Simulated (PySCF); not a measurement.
2-methoxyethyl acetate, C5H10O3.
Z-matrix (Å and degrees, PBE0-D3(BJ)/def2-SVP geometry), rows numbered from 1:
```
C 
O   1  1.3953
C   2  1.3970  1  114.78
C   3  1.5234  2  111.65  1    84.38
O   4  1.4218  3  110.89  2  -175.10
C   5  1.3437  4  116.92  3   -84.48
C   6  1.5002  5  111.12  4  -177.31
O   6  1.2022  5  123.48  4     1.06
H   1  1.1073  2  113.15  3   -61.59
H   1  1.1080  2  111.77  3    60.33
H   1  1.0991  2  107.66  3   179.28
H   3  1.1006  2  107.49  1  -156.43
H   3  1.1085  2  111.61  1   -38.28
H   4  1.0991  3  111.08  2   -58.14
H   4  1.0996  3  109.65  2    62.87
H   7  1.0962  6  109.50  5  -156.55
H   7  1.0973  6  111.22  5   -33.39
H   7  1.1013  6  108.68  5    85.19
```

The calculation used PBE0-D3(BJ)/def2-SVP geometry optimisation, gas phase (PySCF 2.14.0).

Take the most abundant isotopes and a rigid rotor. The values belong to one conformer with, in the numbering `[CH3:1][O:2][CH2:3][CH2:4][O:5][C:6]([CH3:7])=[O:8]`, C1–O2–C3–C4 84°, O2–C3–C4–O5 -175°, C3–C4–O5–C6 -84°, C4–O5–C6–C7 -177°.

(1) Give the principal moments of inertia and the rotational constants in MHz.

(2) Classify the top.

(3) Is it planar, by Δ = Ic − Ia − Ib?

(4) Give the coordinates in the principal-axis frame, origin at the centre of mass.

(5) Where do the levels up to J = 2 lie, in cm⁻¹?

(6) Which lines would a microwave search look for?

(7) Estimate the classical rotational partition function at 10 K, 200 K and 500 K.

Answers

(1) Ia = 79.74, Ib = 581.16, Ic = 618.37 u·Å²; 505379 MHz·u·Å²/I gives A = 6338, B = 869.6, C = 817.3 MHz.

(2) A near-prolate asymmetric top. Ray's parameter κ = (2B − A − C)/(A − C) = -0.981; −1 is the prolate and +1 the oblate limit.

(3) Not planar: Δ = Ic − Ia − Ib = -42.53 u·Å². For a rigid frame Δ = −2 Σ m c², so Σ m c² = 21.27 u·Å² lies off the ab plane: 9.64 from hydrogen and 11.63 from heavier atoms. The atom farthest from that plane is 1.37 Å away.

(4) The sense of each axis is arbitrary; atoms in the order of the calculation.
```tsv
atom	mass (u)	a (Å)	b (Å)	c (Å)
C1	12.000	-3.400	-0.456	0.022
O2	15.995	-2.473	0.584	0.110
C3	12.000	-1.196	0.196	0.523
C4	12.000	-0.356	-0.307	-0.645
O5	15.995	0.898	-0.801	-0.192
C6	12.000	1.879	0.100	-0.016
C7	12.000	3.157	-0.567	0.399
O8	15.995	1.738	1.279	-0.204
H9	1.008	-3.115	-1.232	-0.715
H10	1.008	-3.550	-0.956	0.999
H11	1.008	-4.358	-0.022	-0.297
H12	1.008	-0.706	1.081	0.956
H13	1.008	-1.240	-0.587	1.306
H14	1.008	-0.843	-1.156	-1.145
H15	1.008	-0.206	0.507	-1.370
H16	1.008	3.792	0.155	0.927
H17	1.008	2.961	-1.449	1.022
H18	1.008	3.689	-0.903	-0.504
```

(5) Above 0(0,0):
J = 1: 1(0,1) 0.0563, 1(1,1) 0.2387, 1(1,0) 0.2404
J = 2: 2(0,2) 0.1688, 2(1,2) 0.3495, 2(1,1) 0.3547, 2(2,1) 0.9019, 2(2,0) 0.9019

(6) The dipole components are |μa| = 0.05 D, |μb| = 2.86 D, |μc| = 0.29 D. Intensities carry the squares of the components, which stand as 0.00 : 1.00 : 0.01 (a : b : c). Some lines, for components of 0.1 D or more:

| type | branch | J(Ka,Kc) | MHz | lower level (cm⁻¹) |
| --- | --- | --- | --- | --- |
| b | Q | 1(1,0) ← 1(0,1) | 5520 | 0.056 |
| b | R | 1(1,1) ← 0(0,0) | 7155 | 0.000 |
| c | R | 1(1,0) ← 0(0,0) | 7207 | 0.000 |
| b | R | 2(1,2) ← 1(0,1) | 8790 | 0.056 |
| c | Q | 3(2,2) ← 3(1,2) | 16326 | 0.526 |
| b | Q | 3(2,2) ← 3(1,3) | 16640 | 0.516 |
| b | R | 2(2,1) ← 1(1,0) | 19830 | 0.240 |
| c | R | 2(2,0) ← 1(1,0) | 19831 | 0.240 |
| c | R | 2(2,1) ← 1(1,1) | 19883 | 0.239 |
| c | R | 3(2,1) ← 2(1,1) | 21467 | 0.355 |
| c | R | 3(2,2) ← 2(1,2) | 21622 | 0.349 |
| c | Q | 3(3,1) ← 3(2,1) | 27470 | 1.071 |
| b | Q | 3(3,1) ← 3(2,2) | 27471 | 1.071 |
| c | R | 3(3,1) ← 2(2,1) | 32532 | 0.902 |
| b | R | 3(3,0) ← 2(2,1) | 32532 | 0.902 |

(7) Point group C1, symmetry number σ = 1; q = (√π/σ)·√((kT/h)³/(ABC)), k/h = 20836.6 MHz/K: 2510 at 10 K, 225000 at 200 K, 888000 at 500 K.

Whether it is a minimum is left open (no frequencies). No vibrational averaging or centrifugal distortion is included, and the geometry carries the error of its method. A rigid rotor knows nothing of internal rotation, which can split or shift real lines.

The PBE0-D3(BJ)/def2-SVP geometry optimisation behind this (18 atoms in its input) took 2.6 min of wall time on one thread of Arm Neoverse N1, with a peak memory of 0.76 GiB. The host was shared with other jobs.
